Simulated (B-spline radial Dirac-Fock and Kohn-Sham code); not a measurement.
Level of theory: Dirac-Fock energy differences between relaxed states, corrected for Breit and QED terms; a radial B-spline solver. Electron correlation is not included.

Q: Identify the element and charge state from the binding energies below (tabulated ground configuration; the least bound level is included).

| level | binding energy (eV) |
| --- | --- |
| K | 133565.1 |
| L1 | 33266.7 |
| L2,3 | 29860.2 |

A: Pu⁸⁸⁺: Z = 94 with 6 electrons, [He] 2s2 2p2. The hydrogen-like estimate √(E/Ry) = 99.1 for the K level lies 5.1 above Z (screening lowers it, relativity raises it); the outermost level, at 29860.2 eV, points to the charge.

Q: An atom or ion in its tabulated ground configuration has these computed binding energies (the last is its least bound level). Which is it?

| level | binding energy (eV) |
| --- | --- |
| L1 | 29202.8 |
| M1 | 9353.5 |
| M3 | 7619.0 |
| M5 | 6732.9 |
| N2 | 3838.4 |
| N3 | 3430.4 |
| N6,7 | 2701.0 |

A: Es⁵⁰⁺: Z = 99 with 49 electrons, [Kr] 4d10 4f3.

Q: An atom or ion in its tabulated ground configuration has these computed binding energies (the last is its least bound level). Which is it?

```csv
level,binding energy (eV)
L2,16528.0
N1,1274.9
N2,1138.3
N5,751.6
N6,461.4
N7,455.5
"O4,5",277.2
```

A: Po¹⁴⁺: Z = 84 with 70 electrons, [Xe] 4f14 5d2.
